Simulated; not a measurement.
Task: Method: scalar-relativistic Kohn-Sham, PBE, spin-unpolarised, spherical densities, finite nucleus; Fermi nuclear charge, rms radius of each element as measured or else 0.836 A^(1/3) + 0.57 fm; computed with a radial shooting solver on a logarithmic mesh with Libxc functionals. Response by self-consistent Sternheimer equations with the Hartree and adiabatic LDA kernel, the relativistic mass of each level held fixed and spin-orbit coupling left out. For heavy and open-shell atoms this level of theory can miss by tens of per cent. Rank Ir3+, P+, Mg2+, Po+, Rh3+, Es2+ (NIST ground configurations) by static dipole polarisability, largest first.

Result: Po+ 27.17, P+ 14.75, Es2+ 10.63, Ir3+ 6.963, Rh3+ 4.918, Mg2+ 0.5144 bohr^3.

Run times: 6 timed runs behind this took 0.17 to 1.1 s of wall time each (median 0.72 s), on one thread (processor not recorded).
